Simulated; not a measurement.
All-electron atom: Sb XIII in [Kr] 4d3. All-electron calculation, Dirac Kohn-Sham, PBE, spin-unpolarised, spherical densities, finite nucleus; open shells fill j = l - 1/2 first; Fermi nuclear charge, rms radius 4.6802 fm. Program: a radial shooting solver on a logarithmic mesh with Libxc functionals.

Normalised radial functions P(r) = r R(r) (large component), r in bohr:

```
   r/bohr * 3p3/2, o 3d3/2, + 3d5/2 (the largest magnitude, 1.88, reaches the edge; | marks zero, & curves that meet)
 0.003283                             &
 0.004897                             &
 0.007306                             &*
   0.0109                             & *
  0.01626                             &   *
  0.02445                             |&     *
  0.03648                             | &        *
  0.05441                             |   &          *
  0.08118                             |        &    *
   0.1211                             |   *           +o
   0.1807               *             |                       &
   0.2717  *                          |                         &
   0.4053       *                     |                  &
   0.6046                     *       |       &
    0.902                            *|o+
    1.346                             &
    2.024                             &
    3.019                             &
    4.504                             &
```

3p3/2: eigenvalue -984.38 eV, 1 radial node at r = 0.134 bohr, <r> = 0.331 bohr, 90 % of the charge inside 0.496 bohr. 3d3/2: eigenvalue -771.38 eV, 0 radial nodes, <r> = 0.301 bohr, 90 % of the charge inside 0.474 bohr. 3d5/2: eigenvalue -761.59 eV, 0 radial nodes, <r> = 0.305 bohr, 90 % of the charge inside 0.479 bohr.

The calculation behind this took 0.12 s of wall time on one thread (processor not recorded).
